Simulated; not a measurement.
`BOC(F)Cl` + `[OH][GaH2]` → `B[O][GaH2]` + `OC(F)Cl` at 298.15 K and 1 bar (ligand exchange at a B–O bond).

Calculated with an electronic-structure code (gas phase, PBE0-D4/def2-TZVP geometries, no zero-point term in ΔE). CBS: MP2 limit from def2 TZ/QZ plus the TZ coupled-cluster correction, frozen cores. For Ga outer-core shells are correlated without core-valence functions, which leaves a few kJ/mol of doubt a bond. Scalar relativity is left out up to krypton. One conformer a species, not always the lowest.

```tsv
species	CCSD(T)/CBS energy (Eh)	H − E (kJ/mol)	S (J/(mol·K))
`BOC(F)Cl`	-699.41246	141.7	317.8
`[OH][GaH2]`	-2000.92981	82.7	263.1
`B[O][GaH2]`	-2026.35181	117.1	314.9
`OC(F)Cl`	-673.99326	107.5	286.0
```

H − E and S are ideal-gas, rigid-rotor, harmonic terms from PBE0-D4/def2-TZVP, for one conformer and one mirror image of each species. 1 Eh = 2625.50 kJ/mol, R = 8.31446 J/(mol·K).

Question: By hand: ΔE, ΔH, ΔS and ΔG.

Answer: ΔE = (-2026.35181) + (-673.99326) − (-699.41246) − (-2000.92981) = -0.00280 Eh = -7.4 kJ/mol. Δ(H − E) = 117.1 + 107.5 − 141.7 − 82.7 = 0.2, so ΔH = -7.2 kJ/mol. ΔS = 314.9 + 286.0 − 317.8 − 263.1 = 20.0 J/(mol·K). ΔG = -7.2 − 298.15 × (20.0)/1000 = -13.2 kJ/mol.

Question: By hand: the equilibrium constant, and the temperature at which ΔG would vanish if ΔH and ΔS stayed fixed.

Answer: log₁₀ K = −ΔG/(RT ln 10) = 2.3. ΔH and −TΔS have one sign here, so there is no such temperature.

TΔS isn't small against ΔH here. A doubt of 5 kJ/mol in ΔE shifts log₁₀ K by 0.9 here. Other conformers and mirror images would add mixing entropy, several J/(mol·K) or more a flexible species. These are equilibria of isolated gas molecules and say nothing of rates. Largest T1 diagnostic: 0.016 (customary marks: 0.02 for closed shells, 0.045 for open ones).

Wall times of runs on species here (5 to 8 atoms): PBE0-D4/def2-TZVP relaxation (4 runs), 13 to 61 s each; PBE0-D4/def2-TZVP vibrational analysis (4 runs), 47 s to 2.7 min each. They ran on 2 threads of various Arm Neoverse processors (where recorded). Some hosts were shared with other jobs. The program was a development build.
